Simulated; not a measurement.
U+, configuration [Rn] 5f3 7s2 (the NIST ground configuration). Method: non-relativistic Kohn-Sham, TPSS, spin-unpolarised, spherical densities, point nucleus; meta-GGA in the generalised Kohn-Sham scheme; relativity is left out, which matters for an element this heavy; computed with a radial shooting solver on a logarithmic mesh with Libxc functionals.

Unscreened Slater integrals over Kohn-Sham orbitals (eV).

F0(7s,7s): 5.8617
F0(7s,5f): 7.4275
G3(7s,5f): 0.34727
F0(7s,6p): 7.1736
G1(7s,6p): 0.50821
F0(7s,6s): 7.2593
G0(7s,6s): 0.30237
F0(5f,5f): 19.169
F2(5f,5f): 9.5327
F4(5f,5f): 6.2095
F6(5f,5f): 4.5513
F0(5f,6p): 14.847
F2(5f,6p): 6.4351
G2(5f,6p): 4.0131
G4(5f,6p): 3.0072
F0(5f,6s): 16.037
G3(5f,6s): 4.2432
F0(6p,6p): 13.040
F2(6p,6p): 7.1760
F0(6p,6s): 13.714
G1(6p,6s): 9.4498
F0(6s,6s): 14.540

Derived for the open shells (J is the average intra-shell exchange parameter used in DFT+U). 5f: F4/F2 = 0.651, F6/F2 = 0.477, J = (286 F2 + 195 F4 + 250 F6)/6435 = 0.7887 eV.

Time and hardware: the run behind this took 0.12 s of wall time on one thread (processor not recorded).
